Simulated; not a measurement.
C$_{3}$H$_{6}$O, charge -1, doublet, at a GFN2-xTB geometry (a state made from the parent by changing its charge; the spin is typed, not shown lowest) (a gas-phase anion, which may not be bound at this level). Base run: HF/pcseg-1.

Here is a job for the program.
Input:
```yaml
crystal:
  periodic: [false, false, false]
  atoms:
    - {symbol: C, position_ang: [-1.23000776, -0.01815569, -0.70402132]}
    - {symbol: C, position_ang: [-0.02294410, 0.16394531, 0.20501992]}
    - {symbol: C, position_ang: [1.28866707, 0.16312758, -0.56711666]}
    - {symbol: O, position_ang: [-0.05904402, -0.27027316, 1.44413418]}
    - {symbol: H, position_ang: [-1.22558377, -0.97844920, -1.26463982]}
    - {symbol: H, position_ang: [-1.27877931, 0.78009714, -1.45933864]}
    - {symbol: H, position_ang: [-2.14688240, 0.00862961, -0.11403996]}
    - {symbol: H, position_ang: [2.12329948, 0.31597875, 0.11806931]}
    - {symbol: H, position_ang: [1.48188848, -0.78357711, -1.11747293]}
    - {symbol: H, position_ang: [1.30411841, 0.96600290, -1.31894310]}
basis:
  gaussian:
    orbitals: pcseg-1.json
hamiltonian:
  xc: hf
total_charge: -1
magnetization: {spin_polarized: true, initial_magnetization: 1}
```
The basis file holds pcseg-1 in the JSON format of the Basis Set Exchange.

Each row names what was changed in the base input (with any setting that the change needs).

| change | ΔE vs base (mEh) |
|---|---|
| base | 0.000 |
| fitting.mean_field = def2-universal-JKFIT | 0.087 |
| point_charge = charge:-1.0 position_ang:0.1524, -1.0985, -5.552 | 81.450 |
| point_charge = charge:1.0 position_ang:1.5009, -4.3487, -2.8549 | -92.708 |
| accuracy = high | -0.004 |
| forces = on | 0.000 |
| fitting.mean_field = cc-pVTZ-JKFIT | 0.046 |
| lower_state_search = light | 0.000 |
| point_charge = charge:0.5 position_ang:4.4975, -2.289, 0.7996 | -52.426 |
| lower_state_search = off | 0.000 |
| nuclear_model = gaussian | 0.022 |

A gas-phase anion may not be bound at this level; its values then depend on the basis.
